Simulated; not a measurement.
All-electron calculation, scalar-relativistic Kohn-Sham, LDA (Slater exchange, Perdew-Wang correlation), spin-polarised, spherical densities, finite nucleus; open shells are filled with parallel spins first (spin-orbit coupling, left out, can overturn this in heavy ions); Fermi nuclear charge, rms radius of each element as measured or else 0.836 A^(1/3) + 0.57 fm. Program: a radial shooting solver on a logarithmic mesh with Libxc functionals. Response by self-consistent Sternheimer equations with the Hartree and adiabatic LDA kernel, the relativistic mass of each level held fixed and spin-orbit coupling left out. For heavy and open-shell atoms this level of theory can miss by tens of per cent. Estimate the static dipole polarisabilities of Th+ ([Rn] 6d1 7s2) and Sb ([Kr] 4d10 5s2 5p3) and the C6 coefficients of the three pairs.

Answer. alpha = 81.91 and 47.31 bohr^3; C6 = 1158 (Th+-Th+), 769.6 (Th+-Sb), 519.0 (Sb-Sb) hartree bohr^6.

Of two timed runs behind this, the shorter took 1.5 s of wall time and the longer 2.5 s, on one thread (processor not recorded).
